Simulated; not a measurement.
Polarisabilities and homonuclear dispersion coefficients (atomic units). All-electron calculation, non-relativistic Kohn-Sham, LDA (Slater exchange, Perdew-Wang correlation), spin-unpolarised, spherical densities, point nucleus. Program: a radial shooting solver on a logarithmic mesh with Libxc functionals. Response by self-consistent Sternheimer equations with the Hartree and adiabatic LDA kernel. For heavy and open-shell atoms this level of theory can miss by tens of per cent. "Uncoupled" leaves out the induced potential. Quadrupole and octupole values are given only where no p, d or f shell is open.

species  configuration  alpha1 (bohr^3)  alpha1, uncoupled     C6  recommended alpha1
Am+       [Rn] 5f7 7s1            111.2              166.7      -                   -
C         [He] 2s2 2p2            14.48              19.38  59.80        11.3 +/- 0.4
Dy3+          [Xe] 4f9            5.353              10.01  29.42                   -
Pr        [Xe] 4f3 6s2            233.5              468.4   4192          216 +/- 20

Recommended values: Schwerdtfeger and Nagle, table of static dipole polarisabilities (2023 update), measured or computed.

Beside tabulated values, note that relativity, absent from the non-relativistic runs, is large for the heavy elements, and spin-unpolarised runs miss the spin-polarisation part of the exchange energy of open shells.

Time and hardware: 4 timed runs behind this took 0.15 to 3.9 s of wall time each, on one thread (processor not recorded).
